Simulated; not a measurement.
Consider the cleavage of the B–Al bond: `[CH3][AlH][BH]O` + `[NH2][AlH2]` → `OB[NH][AlH2]` + `[CH3][AlH2]`.

Isolated molecules relaxed with PBE0-D4/def2-TZVP; ΔE leaves out vibrations. CCSD(T)/CBS is the MP2 limit (def2-TZVPP, def2-QZVPP) plus CCSD(T) − MP2 in def2-TZVPP, frozen cores. This one scheme is used for every species. Functionals use def2-TZVPP. Each species was taken in one conformer, which may not be the lowest.

CCSD(T)/CBS gives -35.3 kcal/mol.

**Question.** Another level gave -36.7 kcal/mol. Which?
A. LC-ωPBE/def2-TZVPP
B. revPBE/def2-TZVPP
C. r2SCANh-D4/def2-TZVPP
D. BHLYP-D4/def2-TZVPP

**Answer.** C. r2SCANh-D4 -36.7, LC-ωPBE -34.9, BHLYP-D4 -37.9, revPBE -31.8 kcal/mol.

Largest T1 diagnostic among the species: 0.013.

In def2-TZVPP, CCSD(T) changes the Hartree–Fock value by +3.1 kcal/mol (the triples alone add +0.2 kcal/mol) and MP2 changes it by +1.4 kcal/mol. From r2SCAN to r2SCAN0 (25 % exact exchange), in def2-TZVPP and without D4, ΔE moves by −0.8 kcal/mol.

CCSD(T)/CBS has its own doubt, a few kJ/mol and more with outer-core shells, so smaller differences from it don't rank the levels.

Wall-clock times of runs on species here (6 to 10 atoms): PBE0-D4/def2-TZVPP single point (4 runs), 1.2 to 3.3 s each; CCSD(T)/def2-QZVPP single point (2 runs), 77 s to 6.2 min each. They ran on 2 threads of Arm Neoverse V1 or Arm Neoverse V2 (where recorded). Some hosts were shared with other jobs. The program was a development build.
